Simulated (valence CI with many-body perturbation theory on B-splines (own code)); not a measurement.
**Fl LXV: E2, M1 decay**

Method: configuration interaction combined with many-body perturbation theory (CI+MBPT): four valence electrons over a frozen Dirac-Fock core [Kr] 4d10, a basis of 8 s, 8 p, 9 d, 9 f, 6 g, 3 h, 2 i functions for each j, with the one-electron correlation potential Σ1, the two-electron term Σ2, the three-electron term Σ3, Breit, model QED; selected CI, second order for the rest, scaled by the run's own slope (own B-spline code, finite nucleus).

No measured spectrum was set against this ion. As an estimate, large intervals hold to a few tenths of a per cent, small ones and those within an open d or f shell to about a per cent. Only levels of the ground parity were solved; by the run's estimate the other parity begins above the list, which can be wrong where configurations are misplaced. The start configuration was taken from a lighter ion of the sequence.

Lines 51 to 100 of 120 in falling wavelength, among levels below 137.45 eV, chosen from the decays that carry over 1 % of a level's rate. Wavelengths and rates use the calculated energies. Electric multipoles are in the length gauge, E1 and E2 with the static RPA response of the core. S is in atomic units (e²a₀⁴ for E2 and M2, e²a₀⁶ for E3), for M1 in squared Bohr magnetons. Weak lines are less certain than strong ones. Lines between different terms over intervals too small for the method are left out, as are lines whose strength nearly cancels.

Levels are named by their leading jj configuration (3d3/2^4 stands for four electrons in 3d with j = 3/2), which in mixed levels can hold well under half, so a name can repeat and another be missing. Letters in brackets count levels of one name in rising energy.

```
λ vac (Å)                      Upper                    Lower  Type   A (s⁻¹)  S (a.u.)
    279.5  (4f5/2^2 4f7/2^2) J=7 [a]  (4f5/2^3 4f7/2) J=6 [a]    M1  7.79e+05  9.46e+00
    278.9  (4f5/2^2 4f7/2^2) J=4 [b]  (4f5/2^3 4f7/2) J=5 [b]    M1  7.72e+04  5.59e-01
    277.5  (4f5/2^2 4f7/2^2) J=8 [a]      (4f5/2^3 4f7/2) J=8    M1  8.09e+05  1.09e+01
    277.3    (4f5/2^3 4f7/2) J=2 [a]            (4f5/2^4) J=2    M1  6.07e+05  2.40e+00
    274.6  (4f5/2^2 4f7/2^2) J=8 [a]      (4f5/2^3 4f7/2) J=7    M1  3.81e+05  4.97e+00
    273.1  (4f5/2^2 4f7/2^2) J=2 [a]  (4f5/2^3 4f7/2) J=3 [b]    M1  4.29e+05  1.62e+00
    272.9  (4f5/2^2 4f7/2^2) J=1 [a]  (4f5/2^3 4f7/2) J=2 [b]    M1  6.48e+05  1.46e+00
    271.1  (4f5/2^2 4f7/2^2) J=2 [b]  (4f5/2^3 4f7/2) J=2 [b]    M1  1.01e+06  3.74e+00
    270.9  (4f5/2^2 4f7/2^2) J=6 [b]  (4f5/2^3 4f7/2) J=5 [b]    M1  3.00e+05  2.88e+00
    270.8  (4f5/2^2 4f7/2^2) J=4 [a]  (4f5/2^3 4f7/2) J=3 [a]    M1  5.44e+05  3.60e+00
    270.6    (4f5/2^3 4f7/2) J=3 [b]            (4f5/2^4) J=2    M1  1.34e+06  6.88e+00
    269.7  (4f5/2^2 4f7/2^2) J=3 [a]  (4f5/2^3 4f7/2) J=3 [b]    M1  8.18e+04  4.17e-01
    269.3  (4f5/2^2 4f7/2^2) J=5 [b]  (4f5/2^3 4f7/2) J=5 [b]    M1  5.12e+05  4.08e+00
    268.6  (4f5/2^2 4f7/2^2) J=4 [c]  (4f5/2^3 4f7/2) J=5 [b]    M1  4.22e+04  2.73e-01
    263.9  (4f5/2^2 4f7/2^2) J=5 [a]  (4f5/2^3 4f7/2) J=6 [a]    M1  6.42e+04  4.81e-01
    263.4  (4f5/2^2 4f7/2^2) J=3 [a]  (4f5/2^3 4f7/2) J=2 [a]    M1  1.05e+06  4.96e+00
    263.4  (4f5/2^2 4f7/2^2) J=2 [a]  (4f5/2^3 4f7/2) J=3 [a]    M1  3.56e+05  1.20e+00
    262.3  (4f5/2^2 4f7/2^2) J=6 [a]  (4f5/2^3 4f7/2) J=5 [a]    M1  2.24e+06  1.95e+01
    261.0    (4f5/2^3 4f7/2) J=4 [a]            (4f5/2^4) J=4    M1  1.06e+06  6.26e+00
    260.2  (4f5/2^2 4f7/2^2) J=3 [a]  (4f5/2^3 4f7/2) J=3 [a]    M1  5.28e+05  2.41e+00
    259.3  (4f5/2^2 4f7/2^2) J=2 [b]  (4f5/2^3 4f7/2) J=3 [b]    M1  1.49e+05  4.82e-01
    258.9    (4f5/2^3 4f7/2) J=2 [b]            (4f5/2^4) J=2    M1  2.12e+05  6.82e-01
    253.5  (4f5/2^2 4f7/2^2) J=2 [b]  (4f5/2^3 4f7/2) J=2 [a]    M1  4.77e+05  1.44e+00
    253.2  (4f5/2^2 4f7/2^2) J=2 [c]  (4f5/2^3 4f7/2) J=2 [b]    M1  1.21e+05  3.65e-01
    252.7  (4f5/2^2 4f7/2^2) J=2 [a]  (4f5/2^3 4f7/2) J=1 [a]    M1  1.15e+06  3.44e+00
    251.6  (4f5/2^2 4f7/2^2) J=4 [b]  (4f5/2^3 4f7/2) J=3 [b]    M1  6.07e+05  3.23e+00
    251.4      (4f5/2^2 4f7/2^2) J=9      (4f5/2^3 4f7/2) J=8    M1  8.24e+05  9.23e+00
    248.4  (4f5/2^2 4f7/2^2) J=4 [a]  (4f5/2^3 4f7/2) J=4 [a]    M1  1.41e+06  7.22e+00
    248.2  (4f5/2^2 4f7/2^2) J=5 [a]  (4f5/2^3 4f7/2) J=4 [a]    M1  1.15e+06  7.20e+00
    247.6  (4f5/2^2 4f7/2^2) J=3 [b]  (4f5/2^3 4f7/2) J=2 [b]    M1  1.93e+05  7.60e-01
    246.7  (4f5/2^2 4f7/2^2) J=8 [b]      (4f5/2^3 4f7/2) J=8    M1  6.83e+03  6.47e-02
    245.7    (4f5/2^3 4f7/2) J=6 [a]            (4f5/2^4) J=4    E2  8.67e+01  9.00e-04
    244.4  (4f5/2^2 4f7/2^2) J=8 [b]      (4f5/2^3 4f7/2) J=7    M1  3.84e+05  3.53e+00
    243.3  (4f5/2^2 4f7/2^2) J=4 [b]  (4f5/2^3 4f7/2) J=3 [a]    M1  2.54e+05  1.22e+00
    243.2  (4f5/2^2 4f7/2^2) J=4 [c]  (4f5/2^3 4f7/2) J=3 [b]    M1  1.31e+06  6.29e+00
    242.9  (4f5/2^2 4f7/2^2) J=2 [c]  (4f5/2^3 4f7/2) J=3 [b]    M1  3.31e+05  8.81e-01
    242.2  (4f5/2^2 4f7/2^2) J=1 [a]  (4f5/2^3 4f7/2) J=1 [a]    M1  6.49e+05  1.03e+00
    240.2    (4f5/2^3 4f7/2) J=3 [a]            (4f5/2^4) J=4    M1  4.01e+05  1.44e+00
    239.5  (4f5/2^2 4f7/2^2) J=3 [a]  (4f5/2^3 4f7/2) J=4 [a]    M1  7.81e+04  2.78e-01
    237.8  (4f5/2^2 4f7/2^2) J=2 [c]  (4f5/2^3 4f7/2) J=2 [a]    M1  5.23e+05  1.30e+00
    237.7  (4f5/2^2 4f7/2^2) J=3 [b]  (4f5/2^3 4f7/2) J=3 [b]    M1  1.54e+05  5.36e-01
    235.4  (4f5/2^2 4f7/2^2) J=4 [c]  (4f5/2^3 4f7/2) J=3 [a]    M1  1.50e+05  6.51e-01
    235.2  (4f5/2^2 4f7/2^2) J=2 [c]  (4f5/2^3 4f7/2) J=3 [a]    M1  5.43e+05  1.31e+00
    235.1  (4f5/2^2 4f7/2^2) J=6 [b]      (4f5/2^3 4f7/2) J=7    M1  2.94e+04  1.84e-01
    232.8  (4f5/2^2 4f7/2^2) J=3 [b]  (4f5/2^3 4f7/2) J=2 [a]    M1  1.85e+05  6.06e-01
    232.6    (4f5/2^3 4f7/2) J=3 [b]            (4f5/2^4) J=4    M1  5.69e+04  1.86e-01
    232.0  (4f5/2^2 4f7/2^2) J=6 [b]  (4f5/2^3 4f7/2) J=6 [a]    M1  3.57e+05  2.15e+00
    230.9  (4f5/2^2 4f7/2^2) J=5 [b]  (4f5/2^3 4f7/2) J=6 [a]    M1  2.98e+05  1.50e+00
    230.4  (4f5/2^2 4f7/2^2) J=7 [b]      (4f5/2^3 4f7/2) J=8    M1  2.45e+05  1.67e+00
    230.3  (4f5/2^2 4f7/2^2) J=3 [b]  (4f5/2^3 4f7/2) J=3 [a]    M1  5.44e+04  1.72e-01
```

Run time: the calculation behind this took 3.7 min of wall time on one thread of Intel Xeon at 2.3 GHz. The host was shared, so the time is rough.
